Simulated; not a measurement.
`[GaH2][I]` + `PS` → `S[PH][GaH2]` + HI at 400 K and 1 bar (ligand exchange at a Ga–I bond).

Calculated with an electronic-structure code (gas phase, PBE0-D4/def2-TZVP geometries, no zero-point term in ΔE). CCSD(T)/CBS adds triple-zeta CCSD(T) − MP2 to the extrapolated MP2 energy (def2 sets, frozen cores). This one scheme is used for every species. Elements past krypton have def2 core potentials. For Ga, I outer-core shells are correlated without core-valence functions, which leaves a few kJ/mol of doubt a bond. Scalar relativity is left out up to krypton. Each species was taken in one conformer, which may not be the lowest. Close contacts that the SMILES don't draw, and that count in the energies: Ga···S 2.53 Å in `S[PH][GaH2]`.

| species | CCSD(T)/CBS energy (Eh) | H − E (kJ/mol) | S (J/(mol·K)) |
| --- | --- | --- | --- |
| `[GaH2][I]` | -2222.61527 | 54.5 | 300.7 |
| `PS` | -740.51379 | 89.7 | 283.7 |
| `S[PH][GaH2]` | -2665.06354 | 115.4 | 348.5 |
| HI | -298.03592 | 25.7 | 215.0 |

H − E and S are ideal-gas, rigid-rotor, harmonic terms from PBE0-D4/def2-TZVP, for one conformer and one mirror image of each species. 1 Eh = 2625.50 kJ/mol, R = 8.31446 J/(mol·K).

Question: By hand: ΔE, ΔH, ΔS and ΔG.

Answer: ΔE = (-2665.06354) + (-298.03592) − (-2222.61527) − (-740.51379) = 0.02960 Eh = 77.7 kJ/mol. Δ(H − E) = 115.4 + 25.7 − 54.5 − 89.7 = -3.1, so ΔH = 74.6 kJ/mol. ΔS = 348.5 + 215.0 − 300.7 − 283.7 = -20.9 J/(mol·K). ΔG = 74.6 − 400 × (-20.9)/1000 = 83.0 kJ/mol.

Question: By hand: the equilibrium constant, and the temperature at which ΔG would vanish if ΔH and ΔS stayed fixed.

Answer: log₁₀ K = −ΔG/(RT ln 10) = -10.8. ΔH and −TΔS have one sign here, so there is no such temperature.

ΔH outweighs TΔS. A doubt of 5 kJ/mol in ΔE shifts log₁₀ K by 0.7 here. Other conformers and mirror images would add mixing entropy, several J/(mol·K) or more a flexible species. These are equilibria of isolated gas molecules and say nothing of rates. Largest T1 diagnostic: 0.014 (customary marks: 0.02 for closed shells, 0.045 for open ones).

Wall-clock times of runs on species here (2 to 7 atoms): PBE0-D4/def2-TZVP relaxation (4 runs), 2 to 18 s each; PBE0-D4/def2-TZVP vibrational analysis (4 runs), 3.6 to 37 s each. They ran on 2 threads of AMD EPYC 9R45 or Arm Neoverse V1 (where recorded). Some hosts were shared with other jobs. The program was a development build.
